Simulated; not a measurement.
CH3ClF2OSi, SMILES OC[Si](F)(F)Cl.

Coordinates come from a B3LYP-D3(BJ)/def2-SVP optimisation. This is a generated structure with no PubChem entry under its InChIKey; it may be hypothetical. One conformer was computed; it need not be the lowest.

Two levels are set side by side: PBE/def2-SVPD and PBE0/def2-SVPD. Energy differences of separate SCF runs at the same geometry; the states with an electron removed or added have multiplicity 2 and 2. Differences are taken from unrounded values.

```
quantity                             PBE
---------------------------------  -----
vertical ionisation energy (eV)    10.46
vertical singlet–triplet gap (eV)   6.07
```

Task: These are the PBE values. What does PBE0 give? (An estimate is asked for; the answer gives what the named calculation found.)

Result: 
```csv
quantity,PBE0,PBE minus PBE0
vertical ionisation energy (eV),10.87,-0.41
vertical singlet–triplet gap (eV),6.49,-0.43
```
